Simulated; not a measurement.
Family: H-ended zinc-blende InSb [110] rods of face-fused cages. All species are isolated molecules in the gas phase. Each species was relaxed from one start; no search for lower structures was made at this level. In the def2 sets, heavy atoms carry core potentials.

Method: PBE-D3(BJ)/def2-SVP run with an electronic-structure code. All candidates: neutral, multiplicity 1.

```json
{
  "dipole_moment": "17.57 D",
  "vertical electron affinity (Delta-SCF)": "1.97 eV",
  "HOMO": "-5.23 eV"
}
```

Question: Which member has these values?
A) In19Sb19H44 rod of 8 cages
B) In15Sb15H36 rod of 6 cages
C) In11Sb11H28 rod of 4 cages

Answer: C, In11Sb11H28 rod of 4 cages. The others give In19Sb19H44 rod of 8 cages: 40.70 D, 2.74 eV, -4.77 eV; In15Sb15H36 rod of 6 cages: 28.33 D, 2.42 eV, -4.97 eV
